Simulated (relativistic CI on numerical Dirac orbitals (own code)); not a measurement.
Method of calculation: Dirac-Coulomb-Breit CI, separate exchange-only KLI orbitals for each configuration, a model potential for QED, unscaled Slater integrals (own radial code, finite nucleus).

Configuration list (outside the closed core [Ne]): 3s2, 3s 3p, 3p2, 3s 3d, 3d2, 3p 3d, 3p 4s, 3s 4s, 3d 4s, 3s 4p, 3s 4d, 3s 4f, 3s 5s, 3s 5p, 4s2, 3s 5d, 3s 5f, 3s 5g, 3s 6s, 3s 6p, 3s 6d. Levels of other configurations are missing.

At this charge energies of transitions that change n are usually good to better than 1 %, and those within a shell (Δn = 0) to a few per cent.

Outline of the computed level scheme of Es LXXXVIII. Lowest level of each configuration: 3s2 1S_0 at 0.00 eV; 3s 3p 3P°_0 at 230.05 eV; 3p2 3P_0 at 543.34 eV; 3s 3d 3D_1 at 2094.52 eV; 3p 3d 3F°_2 at 2339.13 eV; 3d2 3F_2 at 4210.26 eV; 3s 4s 3S_1 at 6697.11 eV; 3s 4p 3P°_0 at 6815.15 eV; 3p 4s 3P°_0 at 6967.27 eV.

Some strong electric-dipole decays among the lowest 43 levels: 3s 4s 1S_0 → 3s 3p 1P°_1 (2.5e+14 s⁻¹); 3p 4s 3P°_0 → 3p2 3P_1 (2.4e+14 s⁻¹); 3s 4s 3S_1 → 3s 3p 3P°_2 (2.1e+14 s⁻¹); 3s 4p 3P°_1 → 3s2 1S_0 (1.8e+14 s⁻¹); 3p 4s 3P°_1 → 3p2 1D_2 (1.3e+14 s⁻¹); 3s 4p 1P°_1 → 3s2 1S_0 (1.1e+14 s⁻¹); 3p 4s 3P°_1 → 3s 3d 3D_2 (6.9e+13 s⁻¹); 3p2 1S_0 → 3s 3p 1P°_1 (6.7e+13 s⁻¹).

LS names give the leading component of a level, which can be under half, so a name can repeat, a term be missing and a line seem to break the LS rules.

Timing: the calculation behind this needed 1.4 s (wall time) on one thread (processor not recorded).
